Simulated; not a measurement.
Species: the astatine ion At8+. Configuration: [Xe] 4f14 5d(3/2: 3, 5/2: 6).

Calculated with a radial shooting solver on a logarithmic mesh with Libxc functionals: Dirac Kohn-Sham, BLYP, spin-unpolarised, spherical densities, finite nucleus; Fermi nuclear charge, rms radius 5.5391 fm.

Energy parts (eV):
total: -623262.79
kinetic: 734846.95
electron-nucleus: -1576453.41
Hartree: 229584.87
exchange-correlation: -11241.20

Orbitals (lengths in bohr, moments of r in powers of bohr):
orbital  occ.  eigenvalue (eV)      <r>
1s1/2       2        -95791.36  0.01529
2s1/2       2        -17441.65  0.06359
2p1/2       2        -16787.29  0.05195
2p3/2       4        -14186.77  0.06125
3s1/2       2        -4337.672   0.1653
3p1/2       2        -4039.049   0.1559
3p3/2       4        -3452.803   0.1728
3d3/2       4        -2963.015   0.1497
3d5/2       6        -2839.702   0.1548
4s1/2       2        -1104.570   0.3631
4p1/2       2        -973.1293   0.3631
4p3/2       4        -826.5974   0.3981
4d3/2       4        -612.6351   0.3997
4d5/2       6        -585.2901   0.4107
4f5/2       6        -306.3949   0.4140
4f7/2       8        -299.8756   0.4198
5s1/2       2        -292.6121   0.7842
5p1/2       2        -245.1489   0.8261
5p3/2       4        -214.4286   0.9059
5d3/2       3        -145.2826    1.047
5d5/2       6        -140.9004    1.075

The highest occupied level is 5d5/2 at -140.90 eV. The electron density at the nucleus is 3.504e+06 e/bohr^3.

Run time: the run behind this took 0.18 s on one thread (processor not recorded).
